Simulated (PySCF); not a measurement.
Job file and geometry (Å, from GFN2-xTB) of an NMR shielding run on SMILES [SiH2-]Br, [BrH2Si]-, GIAO PBE0/pcSseg-1 NMR shielding, non-relativistic, gas phase (PySCF 2.14.0, density-fitted response routines); density fitting, a coarse starting grid and PySCF grid level 2 are the driver's defaults:

```
$ OMP_NUM_THREADS=1 python probes_run.py task.json out

{"job": {"kind": "nmr", "xc": "PBE0", "basis": "pcSseg-1"}, "charge": -1, "multiplicity": 1}
Si    -0.350108     0.006943     0.637157
Br     1.931596    -0.053632    -0.184010
H     -0.752172     1.157810    -0.230488
H     -0.819083    -1.106347    -0.245513
```

Q: Write the output of this run.

A: 
```
coarse grid: 18688 points
cycle   1  E = -2864.1729728592  dE = -1.403e+00  |g| = 6.618e-01  |ddm| = 1.838e+00
cycle   2  E = -2864.1901823105  dE = -1.721e-02  |g| = 2.330e-01  |ddm| = 7.421e-01
cycle   3  E = -2864.1938067809  dE = -3.624e-03  |g| = 4.046e-02  |ddm| = 2.177e-01
cycle   4  E = -2864.1940059451  dE = -1.992e-04  |g| = 1.049e-02  |ddm| = 5.062e-02
cycle   5  E = -2864.1940375358  dE = -3.159e-05  |g| = 1.492e-03  |ddm| = 1.459e-02
cycle   6  E = -2864.1940383908  dE = -8.550e-07  |g| = 4.845e-04  |ddm| = 3.218e-03
final grid: 35744 points
cycle   7  E = -2864.1940228212  dE = -1.808e-08  |g| = 5.465e-04  |ddm| = 1.544e-03
cycle   8  E = -2864.1940228189  dE =  2.241e-09  |g| = 6.075e-04  |ddm| = 1.251e-03
cycle   9  E = -2864.1940228713  dE = -5.235e-08  |g| = 2.357e-05  |ddm| = 6.136e-04
cycle  10  E = -2864.1940228715  dE = -2.156e-10  |g| = 3.985e-06  |ddm| = 4.556e-05
converged SCF energy = -2864.1940228715

GIAO shielding tensors (ppm)
atom      isotropic    diamagn.    paramagn.     s11        s22        s33       span
  0 Si     346.907     876.026    -529.119    103.696    405.072    531.951    428.255
  1 Br    3134.105    3125.637       8.467   2890.590   3041.725   3470.000    579.410
  2 H       26.212      29.661      -3.449     20.099     25.827     32.710     12.611
  3 H       26.214      29.663      -3.450     20.100     25.836     32.705     12.605
```

Relativistic effects, spin–orbit coupling among them, are left out; they matter for Br and for the light atoms bonded to it.

Size and cost of the density-fitted run: 75 basis functions, 3.3 s wall time on 1 thread of an Arm Neoverse V1, shared host; peak memory 0.32 GiB.
